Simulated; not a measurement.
The numbers below are computed, except where a source is named.
Ionisation ladder of silicon, from Si to Si13+. Each ion is in the ground configuration listed by NIST, and IE = E(next ion) - E(this ion), with E = 0 for the bare nucleus. Level of theory: Dirac Kohn-Sham, exchange-only PBE, spin-unpolarised, spherical densities, finite nucleus; open shells fill j = l - 1/2 first; Fermi nuclear charge, rms radius 3.1224 fm (a radial shooting solver on a logarithmic mesh with Libxc functionals).

| species | configuration | E (hartree) | IE, Delta-SCF (eV) | -e(HOMO) (eV) | HOMO | <r> HOMO (bohr) | IE, NIST (eV) | kind | error (eV) |
|---|---|---|---|---|---|---|---|---|---|
| Si | [Ne] 3s2 3p2 | -289.34834 | 6.992 | 3.400 | 3p1/2 | 2.89 | 8.152 | exp. | -1.160 |
| Si+ | [Ne] 3s2 3p1 | -289.09140 | 15.207 | 10.867 | 3p1/2 | 2.50 | 16.346 | exp. | -1.138 |
| Si2+ | [Ne] 3s2 | -288.53254 | 33.189 | 27.662 | 3s1/2 | 1.96 | 33.493 | exp. | -0.304 |
| Si3+ | [Ne] 3s1 | -287.31286 | 44.764 | 38.844 | 3s1/2 | 1.85 | 45.142 | exp. | -0.377 |
| Si4+ | [Ne] | -285.66780 | 166.41 | 146.94 | 2p3/2 | 0.533 | 166.77 | exp. | -0.4 |
| Si5+ | [He] 2s2 2p5 | -279.55229 | 207.35 | 186.39 | 2p3/2 | 0.508 | 205.28 | semi-emp. | +2.1 |
| Si6+ | [He] 2s2 2p4 | -271.93248 | 251.15 | 228.78 | 2p3/2 | 0.486 | 246.57 | semi-emp. | +4.6 |
| Si7+ | [He] 2s2 2p3 | -262.70295 | 297.67 | 273.97 | 2p3/2 | 0.467 | 303.59 | semi-emp. | -5.9 |
| Si8+ | [He] 2s2 2p2 | -251.76389 | 347.73 | 322.71 | 2p1/2 | 0.448 | 351.3 | semi-emp. | -3.6 |
| Si9+ | [He] 2s2 2p1 | -238.98519 | 399.25 | 373.13 | 2p1/2 | 0.432 | 401.38 | semi-emp. | -2.1 |
| Si10+ | [He] 2s2 | -224.31297 | 475.95 | 453.08 | 2s1/2 | 0.480 | 476.27 | semi-emp. | -0.3 |
| Si11+ | [He] 2s1 | -206.82205 | 521.01 | 498.74 | 2s1/2 | 0.470 | 523.42 | theory | -2.4 |
| Si12+ | [He] | -187.67538 | 2455.4 | 2352.1 | 1s1/2 | 0.110 | 2437.7 | theory | +17.8 |
| Si13+ | 1s1 | -97.43976 | 2651.5 | 2558.0 | 1s1/2 | 0.107 | 2673.2 | theory | -21.7 |

Reference values: NIST Atomic Spectra Database (exp. = measured, semi-emp. = semi-empirical, theory = theoretical value adopted there). The ionisation energy per charge of the ion left behind rises most, in proportion, at Si12+ ([He]), from 43.417 to 188.88 eV. Against the entries that are not theoretical the mean signed error is -2.2 % and the largest -14.2 %. Spin polarisation and multiplet splitting are left out, so open shells lie too high by an amount that depends on their filling.

Beside tabulated values, note that spin-unpolarised runs miss the spin-polarisation part of the exchange energy of open shells.

Time and hardware: 14 timed runs behind this needed 0.01 to 0.09 s of wall time each (median 0.04 s), on one thread (processor not recorded).
